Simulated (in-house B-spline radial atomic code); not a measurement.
Ionisation energies with and without relativity, with size and susceptibility from the Dirac run. Dirac energy differences include first-order Breit, QED and recoil terms. NIST's values go from ground level to ground level; the uncertainty of those that are theory runs from under 0.1 % in few-electron ions to several per cent in heavy many-electron ones. Computed with a B-spline radial code for spherical atoms: non-relativistic Hartree-Fock and Dirac-Hartree-Fock, averages of the configuration (point nuclei without relativity, finite nuclei with it).

Some pairs differ by more than the removed electron.

```
ion           configuration     configuration after  ionisation non-relativistic (eV)  ionisation Dirac Breit and QED (eV)  tabulated value (eV)  radius at density 0.001 (bohr)  diamagnetic susceptibility (10⁻⁶ cm³/mol)
Mg+                [Ne] 3s1            [He] 2s2 2p6                            14.721                               14.741              15.03527                           3.841                                    -11.065
Co+                [Ar] 3d8                [Ar] 3d7                            16.029                               15.875               17.0844                           3.289                                    -15.632
Se+       [Ar] 3d10 4s2 4p3       [Ar] 3d10 4s2 4p2                            19.522                               19.518                21.196                           3.919                                    -24.765
Rh+                [Kr] 4d8                [Kr] 4d7                            17.752                               17.407                 18.08                           3.673                                    -28.589
In+           [Kr] 4d10 5s2           [Kr] 4d10 5s1                            16.284                               17.019              18.87041                           4.074                                    -32.729
Ta+       [Xe] 4f14 5d3 6s1           [Xe] 4f14 5d3                            12.154                               13.487                  16.2                           4.414                                    -43.076
Fr+  [Xe] 4f14 5d10 6s2 6p6  [Xe] 4f14 5d10 6s2 6p5                            21.025                               21.497                  22.4                           4.217                                     -51.99
Ra+                [Rn] 7s1  [Xe] 4f14 5d10 6s2 6p6                             8.544                                9.436              10.14718                           4.824                                    -64.513
Cm+            [Rn] 5f7 7s2                [Rn] 5f8                                 -                               10.530                  12.4                           4.918                                     -63.96
Md+           [Rn] 5f13 7s1               [Rn] 5f13                             9.751                               11.679                  12.4                            4.39                                    -52.916
```

Timing: 39 timed runs behind this needed 0.02 to 2.5 s of wall time each (median 0.74 s), on one thread (processor not recorded).
